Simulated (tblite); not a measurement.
C₅H₈N₂S.
Bonds: C1–C2, C2–S3 (aromatic), S3–N4 (aromatic), N4–C5 (aromatic), C5–C6 (aromatic), C6–C7, C7–N8, C2–C6 (aromatic). Hydrogens: H9, H10, H11 on C1; H12 on C5; H13, H14 on C7; H15, H16 on N8.

Computed with GFN2-xTB (tblite), gas phase: Langevin dynamics at 400 K from the optimised GFN2-xTB geometry, time step 0.5 fs, friction 0.01 fs⁻¹, 2000 steps.

Start geometry:
```
atom  x, y, z in Å
C1      2.122   -0.184   -0.175
C2      0.947    0.701    0.035
S3      1.110    2.322    0.609
N4     -0.492    2.624    0.571
C5     -1.151    1.579    0.150
C6     -0.385    0.439   -0.180
C7     -0.965   -0.879   -0.613
N8     -1.414   -1.712    0.495
H9      3.039    0.333    0.097
H10     2.039   -1.088    0.429
H11     2.188   -0.486   -1.220
H12    -2.223    1.645    0.073
H13    -1.828   -0.702   -1.260
H14    -0.220   -1.449   -1.174
H15    -2.132   -1.230    1.027
H16    -0.644   -1.904    1.127
```

The statistics below take the 31 frames saved every 25 fs from 250 to 1000 fs; their kinetic temperature (all 3N coordinates) averages 382 K.

**Question.** Give the mean, spread and extremes of the bond lengths.

**Answer.** 
```
  bond  start (Å)  mean (Å)  standard deviation (Å)  shortest (Å)  longest (Å)
 C1–C2      1.486     1.498                   0.028         1.449        1.552
 C2–S3      1.728     1.733                   0.039         1.676        1.825
 S3–N4      1.631     1.628                   0.027         1.585        1.704
 N4–C5      1.305     1.321                   0.025         1.277        1.365
 C5–C6      1.413     1.444                   0.036         1.361        1.515
 C6–C7      1.504     1.486                   0.032         1.431        1.551
 C7–N8      1.457     1.467                   0.037         1.388        1.558
 C2–C6      1.374     1.370                   0.019         1.334        1.426
 C1–H9      1.087     1.101                   0.036         1.042        1.184
C1–H10      1.090     1.088                   0.024         1.058        1.134
C1–H11      1.090     1.093                   0.027         1.040        1.143
C5–H12      1.077     1.088                   0.029         1.044        1.151
C7–H13      1.093     1.100                   0.032         1.030        1.169
C7–H14      1.093     1.096                   0.026         1.043        1.134
N8–H15      1.015     1.016                   0.023         0.976        1.065
N8–H16      1.015     1.022                   0.031         0.958        1.113
```

**Question.** Follow the torsion C5–C6–C7–N8 through every second one of these frames.

**Answer.** 
```tsv
t (fs)	C5–C6–C7–N8 (°)
250	-64
300	-79
350	-78
400	-90
450	-87
500	-83
550	-74
600	-68
650	-60
700	-51
750	-63
800	-53
850	-65
900	-71
950	-69
1000	-76
```

Largest departure from the start value over all these frames: C5–C6–C7–N8 31° (start -82°).

The run is classical and short, so these are rough statistics of one trajectory.

The cost below is that of the whole dynamics run. The run took 14 s wall on one thread of an AMD EPYC 7B13, shared host, and the process peaked at 0.18 GiB of memory.
